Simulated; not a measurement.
A set of 12 reactions (group exchange), with CCSD(T)/CBS values in kJ/mol:

```csv
reaction,ΔE
`C=C([SiH3])NC` + `CN[SiH2]Cl` → `CN[SiH]([SiH3])Cl` + `C=CNC`,-3.7
`CS[SiH2][GeH3]` + `[SiH3]Cl` → `Cl[SiH2][SiH2][GeH3]` + CH₃SH,50.1
`CCC#CF` + `C[O][AlH][SH]` → `C[CH2][Al]([SH])[O]C` + `C#CF`,-14.6
`[CH3][AlH][SiH2][SnH3]` + `CC1=CO1` → `[SnH3][C]1=CO1` + `[CH3][AlH][SiH2]C`,15.4
`[NH2][GeH]([OH])[SH]` + `CF` → `[OH][GeH]([SH])[CH2]F` + NH₃,40.3
`CO[SiH]` + `CCO` → `C[SiH]` + `COCO`,144.6
`CN([SiH3])[SiH](O)O` + `CB(N)[SiH3]` → `CB(N)[SiH2][SiH3]` + `CN[SiH](O)O`,40.9
`[TeH]B1N[SiH2]1` + `FC[SiH3]` → `FC([SiH3])[TeH]` + `B1N[SiH2]1`,86.2
`O[B](F)[GeH3]` + `[CH3][AlH2]` → `[CH3][AlH][B](F)[GeH3]` + H₂O,187.3
`BN[SiH2]F` + CH₄ → `BN[SiH2]C` + H–F,149.2
`Cl[SiH]1[SiH2]S1` + CH₄ → `C[SiH]1[SiH2]S1` + HCl,94.7
`C=C[Se][GeH3]` + SiH₄ → `[SiH3][Se][GeH3]` + `C=C`,-104.9
```

Program: an electronic-structure code. Geometries: PBE0-D4/def2-TZVP. ΔE: electronic, gas phase. CCSD(T)/CBS is the MP2 limit (def2-TZVPP, def2-QZVPP) plus CCSD(T) − MP2 in def2-TZVPP, frozen cores. This one scheme is used for every species. Functionals use def2-TZVPP. B3LYP here is the variant with VWN-RPA as its local correlation; programs differ in this. Elements past krypton have def2 core potentials. For Ge, Se, Sn, Te outer-core shells are correlated without core-valence functions, which leaves a few kJ/mol of doubt a bond. Scalar relativity is left out up to krypton. One conformer a species, not always the lowest.

(1) Give the mean, mean absolute and largest difference (level minus CCSD(T)/CBS, kJ/mol) for: PBE-D4, r2SCAN-D4, PBE0-D4, B3LYP-D4, B2PLYP, PBE, B3LYP, CCSD/def2-TZVPP, CCSD(T)/def2-TZVPP, HF/def2-QZVPP, MP2/def2-QZVPP, SCS-MP2/def2-QZVPP, HF/CBS(def2), MP2/CBS(def2). (An estimate is asked.)

The largest T1 diagnostic in the set is 0.029, for `CC1=CO1` (customary mark 0.02).

CCSD(T)/CBS is a level of theory with its own doubt, and the functionals carry their triple-zeta basis error, so these figures describe this set and don't rank the functionals.

Answers

(1) The calculation gave: 
```json
{"level": "PBE-D4", "mean": "-3.7", "mean absolute": "8.2", "largest": "-18.7"}
{"level": "r2SCAN-D4", "mean": "1.5", "mean absolute": "5.0", "largest": "12.0"}
{"level": "PBE0-D4", "mean": "-1.8", "mean absolute": "6.6", "largest": "17.0"}
{"level": "B3LYP-D4", "mean": "2.1", "mean absolute": "4.0", "largest": "9.4"}
{"level": "B2PLYP", "mean": "4.0", "mean absolute": "4.1", "largest": "13.2"}
{"level": "PBE", "mean": "-2.9", "mean absolute": "8.2", "largest": "-22.0"}
{"level": "B3LYP", "mean": "3.4", "mean absolute": "6.0", "largest": "12.1"}
{"level": "CCSD/def2-TZVPP", "mean": "1.6", "mean absolute": "3.1", "largest": "6.8"}
{"level": "CCSD(T)/def2-TZVPP", "mean": "0.8", "mean absolute": "2.6", "largest": "7.0"}
{"level": "HF/def2-QZVPP", "mean": "10.5", "mean absolute": "11.4", "largest": "27.3"}
{"level": "MP2/def2-QZVPP", "mean": "3.8", "mean absolute": "5.1", "largest": "9.5"}
{"level": "SCS-MP2/def2-QZVPP", "mean": "4.6", "mean absolute": "6.2", "largest": "9.9"}
{"level": "HF/CBS(def2)", "mean": "10.6", "mean absolute": "11.4", "largest": "27.6"}
{"level": "MP2/CBS(def2)", "mean": "3.4", "mean absolute": "4.6", "largest": "8.8"}
```

Wall times of runs on species here (2 to 15 atoms): PBE-D4/def2-TZVPP single point (47 runs), 0.2 to 5.5 s each on 2 to 4 threads, plus one NVIDIA H100 GPU for 2 of the runs; B3LYP-D4/def2-TZVPP single point (47 runs), 0.25 to 12 s each on 2 to 4 threads, plus one NVIDIA H100 GPU for 2 of the runs; r2SCAN-D4/def2-TZVPP single point (47 runs), 0.45 to 12 s each on 2 to 4 threads, plus one NVIDIA H100 GPU for 2 of the runs; MP2/def2-QZVPP single point (32 runs), 4.1 to 39 s each on 2 to 4 threads, plus one NVIDIA H100 GPU for 2 of the runs; PBE0-D4/def2-TZVP relaxation (47 runs), 0.65 s to 5.1 min each on 2 to 4 threads, plus one NVIDIA H100 GPU for 2 of the runs; PBE0-D4/def2-TZVP vibrational analysis (37 runs), 0.8 s to 6.6 min each on 2 to 4 threads. They ran on various AMD EPYC, Arm Neoverse and Intel Xeon processors (where recorded). Some hosts and some GPUs were shared, so the times are rough. The program was a development build.
